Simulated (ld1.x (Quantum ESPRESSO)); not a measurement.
BP86 ultrasoft dataset for Co, fully relativistic all-electron reference.

```json
{
 "Element": "Co",
 "Generator": "ld1.x (Quantum ESPRESSO) 7.5",
 "Type": "ultrasoft",
 "Functional": "BP86",
 "Relativity": "fully relativistic",
 "Frozen core": "[Ar]",
 "Valence charge": "9",
 "Reference configuration": "3d7 4s2 4p0",
 "Partial waves": "4s (bound): rcut 1.30, rcutus 1.80 bohr; 4s channel at 0.1 Ry: rcut 1.30, rcutus 1.80 bohr; 4p (bound, empty): rcut 2.25, rcutus 2.40 bohr; 4p channel at 5 Ry: rcut 2.25, rcutus 2.40 bohr; 3d (bound): rcut 1.40, rcutus 1.70 bohr; 3d channel at 1.6 Ry: rcut 1.40, rcutus 1.70 bohr; 4f channel at 0.2 Ry: rcut 2.00, rcutus 2.35 bohr; 4f channel at 0.7 Ry: rcut 2.00, rcutus 2.35 bohr",
 "Local potential": "all-electron potential smoothed inside 1.40 bohr (lloc = -1)",
 "Core correction": "Bessel-smoothed model core inside 1.75 bohr",
 "Augmentation charge": "PSQ, inside the norm-conserving radii"
}
```

Open shells are filled in proportion to 2j + 1 (rel_dist='average').

All-electron outer shells of the reference configuration (BP86, scalar-relativistic, ld1.x):

| shell | level (eV) | outermost node (bohr) | outermost maximum (bohr) |
| --- | --- | --- | --- |
| 3s | -102.50 | 0.31 | 0.66 |
| 3p | -65.74 | 0.28 | 0.68 |
| 3d | -8.35 | – | 0.66 |
| 4s | -5.64 | 0.96 | 2.32 |
| 4p | -1.37 | 1.05 | 3.21 |

Problem. Does the generator finish with these settings?

Solution. No. ld1.x (Quantum ESPRESSO) 7.5 stopped with "run_pseudo: Errors in PS-KS equation": the pseudo-atom solver did not find the valence states with the expected number of nodes, which is the usual sign of a ghost state. Before that it printed "Warning: n=1, l=0 expected 0 nodes, found 1".

The run behind this lasted 1.4 s of wall time on one thread (processor not recorded).
